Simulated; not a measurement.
Reactions of `[NH2][Al]([Cl])[CH2][SiH3]`.

Computed with an electronic-structure code on PBE0-D4/def2-TZVP structures; ΔE is electronic, products minus reactants. CCSD(T)/CBS adds triple-zeta CCSD(T) − MP2 to the extrapolated MP2 energy (def2 sets, frozen cores). This one scheme is used for every species. For Br outer-core shells are correlated without core-valence functions, which leaves a few kJ/mol of doubt a bond. Scalar relativity is left out up to krypton. Each species was taken in one conformer, which may not be the lowest.

Question: Order these by ΔE at CCSD(T)/CBS, lowest first. (Best estimate.)
A. `[NH2][Al]([Cl])[CH2][SiH3]` + SiH₄ → `[NH2][Al]([SiH3])[CH2][SiH3]` + HCl
B. `[NH2][Al]([Cl])[CH2][SiH3]` + H₂S → `[NH2][Al]([SH])[Cl]` + `C[SiH3]`
C. `[NH2][Al]([Cl])[CH2][SiH3]` + `F[SiH]([SiH3])Cl` → `F[SiH](Cl)[SiH2][SiH3]` + `[CH3][Al]([NH2])[Cl]`
D. `[NH2][Al]([Cl])[CH2][SiH3]` + H₂ → `[CH3][Al]([NH2])[Cl]` + SiH₄
E. `[NH2][Al]([Cl])[CH2][SiH3]` + HBr → `[NH2][Al]([Cl])[Br]` + `C[SiH3]`
F. `[NH2][Al]([Cl])[CH2][SiH3]` + H₂ → `[SiH3][CH2][AlH][Cl]` + NH₃
G. `[NH2][Al]([Cl])[CH2][SiH3]` + H–F → `[NH2][Al]([F])[Cl]` + `C[SiH3]`
H. `[NH2][Al]([Cl])[CH2][SiH3]` + H₂O → `[NH2][Al]([OH])[CH2][SiH3]` + HCl

Answer: G (-1.69 eV), E (-1.51 eV), B (-0.97 eV), D (-0.12 eV), C (0.00 eV), H (+0.38 eV), F (+0.82 eV), A (+1.70 eV).

Largest T1 diagnostic: 0.012, for `F[SiH](Cl)[SiH2][SiH3]`.

Wall times of runs on species here (2 to 15 atoms): PBE0-D4/def2-TZVP vibrational analysis (16 runs), 0.15 s to 5.2 min each on 2 to 4 threads; PBE0-D4/def2-TZVP relaxation (19 runs), 0.15 s to 1.9 min each on 2 to 4 threads, plus one NVIDIA H100 GPU for one of the runs. They ran on various AMD EPYC, Arm Neoverse and Intel Xeon processors (where recorded). Some hosts and some GPUs were shared, so the times are rough. The program was a development build.
